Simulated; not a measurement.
All-electron atom: Ta3.5+ in [Xe] 4f14 5d(up 1, down 0.5) (fractional occupations, a model configuration). All-electron calculation, scalar-relativistic Kohn-Sham, PBE, spin-polarised, spherical densities, finite nucleus; Fermi nuclear charge, rms radius 5.3507 fm. Program: a radial shooting solver on a logarithmic mesh with Libxc functionals.

X-ray form factor f0, the Fourier transform of the density (f0(0) = 69.5):

sin(theta)/lambda (1/angstrom),f0 (electrons)
0.05,68.911
0.1,67.235
0.15,64.708
0.2,61.628
0.25,58.278
0.3,54.879
0.4,48.459
0.5,42.889
0.6,38.162
0.8,30.629
1,25.017
1.25,20.203
1.5,17.196
2,13.616

Timing: the calculation behind this took 0.27 s of wall time on one thread (processor not recorded).
